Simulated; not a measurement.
A geometry optimisation was started from the structure below. C2H7FSi (intended: SMILES CC[SiH2]F), H5 moved onto Si3; pre-relaxed with PBE0-D3(BJ)/def2-TZVP. The geometry shown is the pre-relaxed one.

```xyz
11

C     -1.5279    -0.5069     0.0722
C     -0.6154    -0.0150     0.9057
Si     1.1982    -0.2796     0.6711
F      1.4127    -1.1814    -0.6358
H      0.6030     1.3455    -2.4531
H     -2.5920    -0.3477     0.2210
H     -1.2455    -1.0926    -0.7975
H      0.0052     1.5100    -2.0370
H     -0.9523     0.5661     1.7635
H      1.7956    -1.0001     1.8233
H      1.9183     1.0017     0.4666
```
Charge 0, spin multiplicity 1.

Question: Does this structure survive relaxation with frozen-core MP2/def2-TZVP, restricted, and what comes out?

Answer: The structure shown survives, but it is not the intended molecule: H2 (H5 and H8) had already split off in the pre-relaxation. After 7 energy evaluations the energy has fallen by 0.17 kcal/mol and it remains a complex of C2H5FSi + H2 (closest contact H7···H8 3.3 Å). The end point (C1): probably a shallow saddle point (40i cm⁻¹). The lowest imaginary mode moves mainly H5, H8.
A push along the imaginary mode, followed by a new relaxation, changes the energy by only 0.00 kcal/mol: the bonds are those of the previous point (now against before: another conformation or arrangement). The end point (C1): minimum of the loosely bound pieces.

Final geometry:
```xyz
11

C     -1.5262    -0.5252     0.0888
C     -0.6122    -0.0136     0.9255
Si     1.2041    -0.2973     0.6998
F      1.4093    -1.2155    -0.6007
H      0.5357     1.6128    -2.5426
H     -2.5894    -0.3592     0.2280
H     -1.2354    -1.1297    -0.7635
H     -0.0503     1.5432    -2.0992
H     -0.9643     0.5843     1.7639
H      1.7868    -1.0085     1.8542
H      1.9296     0.9693     0.4841
```

Another start of this set ends 37.6 kcal/mol lower at this level (the intended structure, SMILES CC[SiH2]F; C1). At the end point: Distances between the pieces and their soft modes are only loosely converged. Bonds are judged by distance (1.2 times the sum of covalent radii, 1.32 for bridging hydrogen, 1.5 where pieces are held stiffly; atoms across a flat four-ring of two O, N, S or halogen bridges, and doubly bridged s-block atoms, are not joined).
